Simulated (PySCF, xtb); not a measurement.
B(H)(F)2(HOMe) (CH₅BF₂O), SMILES OC.FBF (of its parts, which are bonded in the computed structure), neutral, multiplicity 1.

Harmonic wavenumbers (cm⁻¹) from xtb 6.7.1 with GFN2-xTB at its own minimum, in rising order: 36, 157, 205, 305, 335, 425, 522, 715, 911, 987, 1008, 1040, 1045, 1133, 1158, 1265, 1398, 1448, 1466, 2587, 3004, 3007, 3059, 3451.

What does PBE0-D3(BJ)/def2-SVP (PySCF) give at its own minimum? (The exact figures need the calculation; the answer reports its results.)

70, 146, 191, 320, 366, 481, 598, 642, 1007, 1063, 1071, 1082, 1161, 1180, 1320, 1364, 1451, 1467, 1486, 2575, 3081, 3191, 3224, 3851. Paired by order, the mean absolute difference is 81 cm⁻¹ and the zero-point energies are 43.8 and 46.3 kcal/mol.
